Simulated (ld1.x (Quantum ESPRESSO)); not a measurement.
# Pseudopotential generation for rhenium (Re): ultrasoft, PBEsol, fully relativistic.

Input for ld1.x (Quantum ESPRESSO) 7.5:

```
&input
   title='Re', zed=75., rel=2, dft='PBESOL', iswitch=3,
   config='[Xe] 4f14 5d5 6s2 6p0', rel_dist='average',
   nld=7, rlderiv=3.85, eminld=-5.0, emaxld=5.0, deld=0.02
 /
 &inputp
   pseudotype=3, tm=.true., lloc=-1, rcloc=1.60,
   nlcc=.true., new_core_ps=.true., rcore=0.40,
   which_augfun='PSQ', rmatch_augfun_nc=.true.,
   file_pseudopw='Re.UPF', file_wfcaegen='ae.wfc', file_wfcncgen='nc.wfc', file_beta='beta', file_chi='chi', file_wfcusgen='us.wfc'
 /
8
6S  1  0   2.00   0.00  1.85  2.05  0.0
6S  1  0   0.00  -0.05  1.85  2.05  0.0
6P  2  1   0.00   0.00  3.20  3.55  0.0
6P  2  1   0.00   0.70  3.20  3.55  0.0
5D  3  2   5.00   0.00  0.40  0.55  0.0
5D  3  2   0.00   0.30  0.40  0.55  0.0
4F  4  3  14.00   0.00  0.75  0.80  0.0
4F  4  3   0.00  -1.50  0.75  0.80  0.0
 &test
   configts(1)='4f14 5d5 6s2 6p0'
 /
```

Command:

```bash
ld1.x < Re.in > Re.out
```

Output (shortened: banner, matrices, multipoles, cross overlaps and the repeated all-electron block are left out):

```
[... start of the log left out ...]
      Wfc-us  5D rcutus= 0.553  Estimated cut-off energy=   445.40 Ry
      Wfc-us  5D rcutus= 0.553  Estimated cut-off energy=   463.13 Ry
      Wfc-us  5D rcutus= 0.553  Estimated cut-off energy=   449.25 Ry
      Wfc-us  4F rcutus= 0.805  Estimated cut-off energy=   245.45 Ry
      Wfc-us  4F rcutus= 0.805  Estimated cut-off energy=   245.19 Ry
      Wfc-us  4F rcutus= 0.805  Estimated cut-off energy=   260.90 Ry
      Wfc-us  4F rcutus= 0.805  Estimated cut-off energy=   257.93 Ry

     Q pseudized with Bessel functions
     Expected ecutrho=    2736.5265 due to l1=  2   l2=  3

       Warning: n=3, l=2 expected 0 nodes, found 1
       Setting wfc to zero for this iteration
       (This warning will only be printed once per wavefunction)

       Zero norm: self consistency problem; state:  3 (l=  2, j=1.5)
       Zero norm: self consistency problem; state:  4 (l=  2, j=2.5)

       Warning: n=1, l=0 expected 0 nodes, found 1
       Setting wfc to zero for this iteration
       (This warning will only be printed once per wavefunction)

       Zero norm: self consistency problem; state:  5 (l=  0, j=0.5)

     ------------------- End of pseudopotential generation -------------------

     Computing logarithmic derivative in   3.86237
       Zero norm: self consistency problem; state:  3 (l=  2, j=1.5)
       Zero norm: self consistency problem; state:  4 (l=  2, j=2.5)

 %%%%%%%%%%%%%%%%%%%%%%%%%%%%%%%%%%%%%%%%%%%%%%%%%%%%%%%%%%%%%%%%%%%%%%%%%%%%%%
     Error in routine chargeps (1):
     negative rho
 %%%%%%%%%%%%%%%%%%%%%%%%%%%%%%%%%%%%%%%%%%%%%%%%%%%%%%%%%%%%%%%%%%%%%%%%%%%%%%

     stopping ...
```

The run stopped because the pseudo-density turned negative during the self-consistent test, most likely because a state had been found with a wrong node count and its wave set to zero before.

The run took about 1.5 s on one core of a shared server CPU.
